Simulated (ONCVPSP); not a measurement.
**LDA (Perdew-Wang 92) ONCV dataset for Np (Z = 93), fully relativistic all-electron reference.**

* Element: neptunium (Np)
* Generator: ONCVPSP 4.0.1
* Type: optimised norm-conserving Vanderbilt (ONCV)
* Functional: LDA (Perdew-Wang 92)
* Relativity: fully relativistic
* Frozen core: [Xe] 4f14
* Valence charge: 25
* Reference configuration: 5d10 5f4 6s2 6p6 6d1 7s2
* Partial waves: 6s+7s: rc 2.50 bohr, ncon 4, nbas 7, qcut 4.9 1/bohr, 2 projectors; 6p: rc 1.85 bohr, ncon 3, nbas 7, qcut 4 1/bohr, 1 projector; 5d+6d: rc 1.50 bohr, ncon 3, nbas 8, qcut 10.3 1/bohr, 2 projectors; 5f: rc 1.15 bohr, ncon 5, nbas 8, qcut 8.9 1/bohr, local
* Local potential: the f channel
* Core correction: polynomial model core, fcfact 0.75

Open shells are filled in proportion to 2j + 1.

All-electron outer shells of the reference configuration (LDA (PZ), scalar-relativistic, ld1.x):

```csv
shell,level (eV),outermost node (bohr),outermost maximum (bohr)
5p,-217.31,0.40,0.69
5d,-104.67,0.42,0.78
6s,-50.18,0.76,1.31
6p,-24.13,0.87,1.58
7s,-4.48,1.71,3.38
5f,-4.41,0.43,1.02
6d,-2.42,1.05,2.38
7p,-1.21,2.17,4.92
```

(1) Does this generation succeed?

## Answers

(1) No. ONCVPSP 4.0.1 stopped with "oncvpsp_r: lschvkbb convergence ERROR, n= 4 l= 3": the bound-state solver with the separable projectors failed.

Run time: the ONCVPSP run behind this lasted 2.9 s of wall time on one thread (processor not recorded).
